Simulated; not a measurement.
Consider the substitution at a C–C bond: `CC(C)(N)CN` + `CBS` → `CBSCN` + `CC(C)N`.

Program: an electronic-structure code. Geometries: PBE0-D4/def2-TZVP. ΔE: electronic, gas phase. CBS: MP2 limit from def2 TZ/QZ plus the TZ coupled-cluster correction, frozen cores. DFT in def2-TZVPP. B3LYP here is the variant with VWN-RPA as its local correlation; programs differ in this. Each species was taken in one conformer, which may not be the lowest.

```tsv
level	ΔE (kcal/mol)	difference from CCSD(T)/CBS
PBE-D4	0.4	-2.9
r2SCAN-D4	1.7	-1.6
B3LYP-D4	1.2	-2.1
PBE	-0.7	-4.0
r2SCAN	1.3	-2.0
B3LYP	-0.4	-3.7
MP2/def2-TZVPP	4.1	0.8
SCS-MP2/def2-TZVPP	3.5	0.2
MP2/def2-QZVPP	3.5	0.2
HF/CBS(def2)	1.4	-1.9
CCSD(T)/CBS	3.3	0
```

Largest T1 diagnostic among the species: 0.013.

The D4 term adds +1.6 kcal/mol with B3LYP and +0.9 kcal/mol with PBE0; it sums over pairs of atoms, weighted by their polarisabilities, and B3LYP, whose exchange is more repulsive, gets the larger term. From PBE to PBE0 (25 % exact exchange), in def2-TZVPP and without D4, ΔE moves by +1.5 kcal/mol. In def2-TZVPP, CCSD(T) changes the Hartree–Fock value by +2.5 kcal/mol (the triples alone add −0.0 kcal/mol) and MP2 changes it by +2.5 kcal/mol.

CCSD(T)/CBS has its own doubt, a few kJ/mol and more with outer-core shells, so smaller differences from it don't rank the levels.

Wall-clock times of runs on species here (8 to 18 atoms): PBE-D4/def2-TZVPP single point (4 runs), 2 to 24 s each on 2 to 4 threads, plus one NVIDIA H100 GPU for one of the runs; PBE0-D4/def2-TZVP vibrational analysis (2 runs), 62 s to 1.7 min each on 2 to 4 threads. They ran on AMD EPYC 7R13 or Arm Neoverse V2 (where recorded). Some hosts and some GPUs were shared with other jobs. The program was a development build.
